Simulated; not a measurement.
Total energies of V(en)(acac)2 (C12H22N2O4V) from the program at PBE-D4/def2-TZVP, gas phase (1 Eh = 27.2114 eV = 2625.5 kJ/mol). The reference geometry is relaxed at PBE-D4/def2-SVP.

| state | geometry | energy (Eh) |
| --- | --- | --- |
| charge 0 quartet | reference | -1824.22020 |
| charge 1 triplet | reference | -1824.04570 |
| charge 1 triplet | relaxed at PBE-D4/def2-SVP | -1824.05727 |
| charge -1 triplet | reference | -1824.21869 |
| charge 0 doublet | relaxed at PBE-D4/def2-SVP | -1824.21036 |

Single mean-field runs in def2-TZVP are fitted with def2-universal-jkfit.

Q: Work out the vertical ionisation energy to the triplet.

A: E(charge 1 triplet) − E(charge 0 quartet) = -1824.04570 − (-1824.22020) = 0.17450 Eh = 4.75 eV. For comparison, −ε of the highest occupied level of the spin that leaves is 2.28 eV at this level, 2.47 eV less.

Q: Work out the vertical electron affinity, to the triplet.

A: E(charge 0 quartet) − E(charge -1 triplet) = -1824.22020 − (-1824.21869) = -0.00151 Eh = -0.04 eV; so near zero that its sign isn't settled. The basis lacks diffuse functions, which makes affinities too small.

Q: Give the fundamental gap IE − EA, the Mulliken electronegativity (IE + EA)/2 and the hardness (IE − EA)/2.

A: From the values in Eh: IE − EA = 0.17450 − (-0.00151) = 0.17601 Eh = 4.79 eV; (IE + EA)/2 = 2.35 eV; (IE − EA)/2 = 2.39 eV.

Q: How much does the charge 1 triplet relax, and what is the adiabatic ionisation energy?

A: Relaxation: -1824.04570 − (-1824.05727) = 0.01157 Eh = 0.31 eV. Adiabatic ionisation energy: 0.16293 Eh = 4.43 eV, without zero-point energy. 

Q: Which of the charge 0 states is lowest, and how far above it are the others?

A: The quartet. doublet: -1824.21036 − (-1824.22020) = 0.00984 Eh = 25.8 kJ/mol.

At PBE-D4/def2-TZVP the charge -1 triplet is spin-contaminated (final ⟨S²⟩ up to 2.24, 2.00 for a pure state). At PBE-D4/def2-TZVP the charge 0 doublet is spin-contaminated (final ⟨S²⟩ up to 0.99, 0.75 for a pure state). At PBE-D4/def2-TZVP the highest occupied level of the charge -1 triplet lies above zero (up to 1.93 eV). Energy differences put its binding near zero (-0.04 eV; vertical, to the charge 0 quartet, at PBE-D4/def2-TZVP), which leaves it undecided.

Cost: 5 timed runs behind this (PBE-D4/def2-TZVP single point; inputs of 41 atoms) needed 10 to 18 s of wall time each (median 12 s), on one NVIDIA H100 GPU, with 2 threads of AMD EPYC 7R13. Launch command: `dft run in.yaml --threads 2 --pin off --events-out ev --progress --plain --max-ram 32768MiB --backend cuda --devices 0, --max-vram 18GiB`. The hosts and some GPUs were shared, so the times are rough. The program was a development build.
